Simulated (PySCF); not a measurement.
# `[H][Ga]([H])([H])(<-[NH](C)C)<-[NH](C)C`, C₄H₁₇GaN₂

Geometry:
| atom | x (Å) | y (Å) | z (Å) |
| --- | --- | --- | --- |
| Ga1 | -0.090 | -0.160 | 0.000 |
| N2 | -0.166 | -0.134 | 2.460 |
| C3 | -1.509 | -0.256 | 3.033 |
| C4 | 0.547 | 0.995 | 3.066 |
| H5 | 0.339 | -0.970 | 2.752 |
| H6 | -1.988 | -1.140 | 2.611 |
| H7 | -2.098 | 0.625 | 2.776 |
| H8 | -1.463 | -0.355 | 4.124 |
| H9 | 0.593 | 0.891 | 4.156 |
| H10 | 1.560 | 1.023 | 2.663 |
| H11 | 0.039 | 1.927 | 2.815 |
| N12 | -0.018 | -0.197 | -2.462 |
| C13 | 0.598 | -1.397 | -3.036 |
| C14 | 0.560 | 1.010 | -3.061 |
| H15 | -0.993 | -0.215 | -2.759 |
| H16 | 0.099 | -2.275 | -2.623 |
| H17 | 1.655 | -1.429 | -2.770 |
| H18 | 0.499 | -1.406 | -4.128 |
| H19 | 0.453 | 0.998 | -4.152 |
| H20 | 0.042 | 1.881 | -2.657 |
| H21 | 1.618 | 1.074 | -2.805 |
| H22 | 1.460 | -0.143 | 0.059 |
| H23 | -0.889 | 1.169 | -0.056 |
| H24 | -0.848 | -1.516 | -0.007 |

Computed with GIAO BP86/def2-SVP magnetisability, rotational g tensor and spin-rotation constants, non-relativistic, gas phase (PySCF 2.14.0). Geometry: GFN1-xTB.

The calculation is non-relativistic, which matters for the atoms heavier than Zn.

(1) Give the nuclear spin-rotation constants along the inertial axes (H = +C I·J) beside the isotropic shieldings.

## Answers

(1) Rotational constants 4.1290, 0.6186, 0.5863 GHz. A star marks the isotopologue with that one atom substituted, in its own axes.
```tsv
atom	isotope	Caa (kHz)	Cbb (kHz)	Ccc (kHz)	mean (kHz)	σ (ppm)
Ga1	69Ga	6.127	0.897	0.866	2.630	1633.5
N2	14N	0.200	0.033	0.024	0.085	217.9
H5	1H	-0.468	-0.061	-0.010	-0.179	31.0
H6	1H	-0.373	0.015	-0.061	-0.140	28.9
H7	1H	-0.490	-0.048	0.008	-0.177	29.5
H8	1H	0.114	-0.066	-0.062	-0.004	29.7
H9	1H	0.117	-0.067	-0.061	-0.004	29.7
H10	1H	-0.307	-0.045	-0.013	-0.122	28.9
H11	1H	-0.488	-0.041	0.001	-0.176	29.5
N12	14N	0.200	0.033	0.024	0.085	217.9
H15	1H	-0.467	-0.061	-0.010	-0.179	31.0
H16	1H	-0.373	0.015	-0.061	-0.140	28.9
H17	1H	-0.489	-0.048	0.008	-0.176	29.5
H18	1H	0.116	-0.066	-0.062	-0.004	29.7
H19	1H	0.117	-0.067	-0.061	-0.004	29.7
H20	1H	-0.308	-0.045	-0.013	-0.122	28.9
H21	1H	-0.488	-0.041	0.001	-0.176	29.5
H22	1H	-0.306	-0.031	0.001	-0.112	27.6
H23	1H	-0.306	-0.030	0.001	-0.112	27.6
H24	1H	-0.305	0.017	-0.042	-0.110	27.4
C3	13C*	0.687	0.104	0.097	0.296	150.7
```
For the geometry as given, no vibrational averaging.

Cost: the PySCF run behind this (24 atoms in its input) took 71 s of wall time on one thread of Intel Xeon Platinum 8488C, with a peak memory of 0.68 GiB. The host was shared, so the time is rough.
